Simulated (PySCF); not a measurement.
## Building multiplets from coupling constants

Geometry:
```csv
atom,x (Å),y (Å),z (Å)
Cu1,-0.949,-2.024,0.009
O2,0.939,-1.531,-0.006
C3,1.346,-0.332,-0.006
C4,2.844,-0.164,-0.018
C5,0.537,0.816,0.005
C6,-0.874,0.842,0.015
C7,-1.551,2.189,0.018
N8,-1.639,-0.232,0.019
H9,3.162,0.886,-0.021
H10,3.268,-0.671,0.862
H11,3.255,-0.673,-0.904
H12,1.045,1.780,0.003
H13,-0.832,3.017,0.042
H14,-2.214,2.279,0.893
H15,-2.176,2.300,-0.883
H16,-2.628,0.001,0.025
C17,-1.584,-3.705,0.012
O18,-2.005,-4.760,0.012
```

Calculated, not measured (PySCF 2.14.0 with density-fitted response routines): GIAO B3LYP/pcSseg-1 (pcSseg-2 on Cu) shieldings, PBE0-D3(BJ)/def2-SVP structure, couplings computed with PBE/pcJ-1 (pcSseg-1 on Cu) (without the spin–dipole term). Non-relativistic Hamiltonian, equivalent nuclei averaged, in vacuum, a single conformation.

References, each an isolated molecule treated in the same way: TMS for ¹³C (179.24 ppm).

Spectrometer: 500 MHz for ¹H. First-order analysis; couplings under 1 Hz (under 4 Hz in carbon signals) are ignored, and nearly equal couplings are merged; the smaller ones broaden or split the lines further.

Question: What pattern does C4 show in the proton-coupled ¹³C spectrum?

Answer: A quartet at δ 29.3: 121.8 Hz to H9/H10/H11 (3 × ¹H, 1 bond away). Lines in Hz from the centre (relative intensity): +182.7 (1), +60.9 (3), -60.9 (3), -182.7 (1). The outer lines are 365.4 Hz apart, the sum of the couplings kept, or 2.906 ppm at this field.

Question: What pattern does C3 show in the proton-coupled ¹³C spectrum?

Answer: A doublet of quartets at δ 192.7: 4.9 Hz to H12 (1 × ¹H, 2 bonds away), 4.2 Hz to H9/H10/H11 (3 × ¹H, 2 bonds away). Lines in Hz from the centre (relative intensity): +8.8 (1), +4.5 (3), +3.9 (1), +0.3 (3), -0.3 (3), -3.9 (1), -4.5 (3), -8.8 (1). The outer lines are 17.5 Hz apart, the sum of the couplings kept, or 0.139 ppm at this field.

OH/NH shifts are gas-phase values; hydrogen bonding in solution moves them, usually downfield.

Wall times with 18 atoms in the input: B3LYP/pcSseg-1 Cu:pcSseg-2 NMR shielding, 93 s; PBE/pcJ-1 Cu:pcSseg-1 indirect spin-spin coupling, 2.5 min. They ran on 2 threads of Intel Xeon Platinum 8175M. The times give a sense of scale, and aren't a controlled comparison. The hosts were shared with other jobs.
